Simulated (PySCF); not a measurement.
# Ionisation energy of Am⁷³⁺ by level of theory

Am⁷³⁺ [Ar] 3d4 (5D) → Am⁷⁴⁺ [Ar] 3d3 (4F), as a difference of total energies. All numbers are calculated (PySCF 2.14, scalar relativity by spin-free X2C-1e, in an even-tempered Gaussian basis (17 s from 25 bohr⁻², ratio 2.5; 13 p from 32 bohr⁻², ratio 2.5; 7 d from 32 bohr⁻², ratio 2.5; 4 f from 120 bohr⁻², ratio 2.7; 3 g from 170 bohr⁻², ratio 2.7)). Correlated levels: outer shells: [Ne] frozen; virtual orbitals above 40 to 60 times the deepest correlated orbital energy dropped. The calculations carry no spin-orbit coupling.

| method | ionisation energy (eV) |
| --- | --- |
| UHF | 9257.5 |
| LDA | 9254.4 |
| PBE | 9253.3 |
| PBE0 | 9254.9 |
| r2SCAN | 9253.5 |
| TPSS | 9251.3 |
| M06-L | 9256.6 |
| MP2 (outer shells) | 9257.9 |
| SCS-MP2 (outer shells) | 9257.3 |

Spin-orbit coupling is strong in these open shells (close to jj coupling). The scalar numbers leave it out and a first-order estimate fails, so it can dominate the gap to the real levels.

Breit and QED terms and the two-electron picture change are absent.

For comparison: 9380 ± 90 eV (theoretical estimate listed by NIST; NIST Atomic Spectra Database, ionization energies).
